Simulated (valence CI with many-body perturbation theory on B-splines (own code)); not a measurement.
Results of a calculation; reference values are marked as such.
# Rf⁸⁹⁺ in three bases

Level of theory: relativistic CI+MBPT: five valence electrons over a frozen Dirac-Fock core [Ne], radial functions for each j: 9 s, 9 p, 8 d, 6 f, 3 g, 1 h, with the one-electron correlation potential Σ1 (screened to all orders), the two-electron term Σ2, the three-electron term Σ3, Breit, model QED; selected single and double excitations, second order for the rest (own B-spline code, finite nucleus).

The last digits are not significant, and no measured levels were compared; by estimate large intervals hold to a few tenths of a per cent, small ones and those within an open d or f shell to about a per cent. Among the levels kept, up to 1200 cm⁻¹ of a level comes from second order outside the variational space, and about a tenth of that is noise between levels of different J, which matters for small intervals.

The reference run has the lowest level (3s^2 3p1/2^2 3p3/2) J=3/2 and an ionisation energy of 13577.5 eV. Its largest variational space holds 20000 state functions.

Levels are named by their leading jj configuration (3d3/2^4 stands for four electrons in 3d with j = 3/2), which in mixed levels can hold well under half, so a name can repeat and another be missing. Letters in brackets count levels of one name in rising energy.

Changed runs:
A. basis 6 s, 6 p, 5 d, 3 f, 1 g
B. basis 5 s, 5 p, 4 d, 2 f

Excitation energies of the reference run in cm⁻¹, and shifts in cm⁻¹:

| Level | Reference | A | B |
| --- | --- | --- | --- |
| (3s^2 3p1/2^2 3d3/2) J=3/2 | 2891500 | +286 | +712 |
| (3s^2 3p1/2^2 3d5/2) J=5/2 | 6202330 | +444 | +1116 |
| (3s^2 3p1/2 3p3/2^2) J=3/2 | 15716800 | -78 | -476 |
| (3s^2 3p1/2 3p3/2^2) J=5/2 | 15843200 | +106 | +96 |
| (3s^2 3p1/2 3p3/2^2) J=1/2 | 16044300 | +54 | +180 |
| (3s 3p1/2^2 3p3/2^2) J=5/2 | 18216200 | -166 | -650 |
| (3s^2 3p1/2 3p3/2 3d3/2) J=3/2 [a] | 18457800 | -13 | -360 |
| (3s^2 3p1/2 3p3/2 3d3/2) J=5/2 [a] | 18548400 | +211 | +158 |
| (3s^2 3p1/2 3p3/2 3d3/2) J=1/2 [a] | 18558900 | -33 | -250 |
| (3s^2 3p1/2 3p3/2 3d3/2) J=1/2 [b] | 18623900 | +32 | -88 |
| (3s^2 3p1/2 3p3/2 3d3/2) J=3/2 [b] | 18642700 | +138 | +120 |
| (3s^2 3p1/2 3p3/2 3d3/2) J=7/2 | 18684400 | +468 | +1053 |
| Ionisation energy (eV) | 13577.5 | -0.038 | -0.16 |

Run times: 3 timed runs behind this took 28 to 57 s of wall time each, on one thread of Arm Neoverse N1. The hosts were shared, so the times are rough.
